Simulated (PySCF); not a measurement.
## The second ionisation energy along the alkaline earths

All values are computed (PySCF 2.14, energy differences of UHF-based or UKS calculations, no spin-orbit coupling). Values in eV. The last column holds reference values (NIST; (s) semi-empirical, (t) theoretical, else measured). Unmarked ones compare directly (S terms, centres of terms, or small fine structure); those marked * lie between the lowest fine-structure levels and include a spin-orbit shift.

| element | configurations | UHF | MP2 (valence and next inner shell) | CCSD(T) (valence and next inner shell) | LDA | PBE | r2SCAN | reference |
| --- | --- | --- | --- | --- | --- | --- | --- | --- |
| Be (aug-cc-pCVTZ-DK, spin-free X2C) | [He] 2s1 → 1s2 | 18.129 | 18.187 | 18.195 | 18.254 | 18.494 | 18.187 | 18.211 |
| Mg (aug-cc-pCVTZ-DK, spin-free X2C) | [Ne] 3s1 → [Ne] | 14.745 | 14.950 | 14.962 | 15.372 | 15.358 | 15.043 | 15.035 |
| Ca (aug-cc-pwCVTZ-X2C, spin-free X2C) | [Ar] 4s1 → [Ar] | 11.357 | 11.826 | 11.832 | 12.165 | 12.035 | 11.717 | 11.872 |
| Sr (aug-cc-pwCVTZ-X2C, spin-free X2C) | [Kr] 5s1 → [Kr] | 10.446 | 10.966 | 10.974 | 11.365 | 11.191 | 10.868 | 11.030 |
| Ba (aug-cc-pwCVTZ-X2C, spin-free X2C) | [Xe] 6s1 → [Xe] | 9.368 | 9.905 | 9.921 | 10.318 | 10.132 | 9.805 | 10.004 |
| Ra (aug-cc-pwCVTZ-X2C, spin-free X2C) | [Rn] 7s1 → [Rn] | 9.434 | 9.997 | 10.015 | n/a | n/a | n/a | 10.147 |

```
                                method  elements  mean error (eV)  mean absolute error (eV)  largest error (eV)
                                   UHF         6           -0.470                     0.470              -0.714
    MP2 (valence and next inner shell)         6           -0.078                     0.078              -0.150
CCSD(T) (valence and next inner shell)         6           -0.067                     0.067              -0.132
                                   LDA         5            0.264                     0.264               0.337
                                   PBE         5            0.212                     0.212               0.323
                                r2SCAN         5           -0.106                     0.109              -0.199
```

Errors include the incompleteness of the basis and the frozen core.

"Valence" correlates the outer s and p shells and, in groups 3 to 12 and the f block, the outer d or f shell, open or full, or the next shell where the ion has no valence electron left; the wider scheme adds the next inner shell.
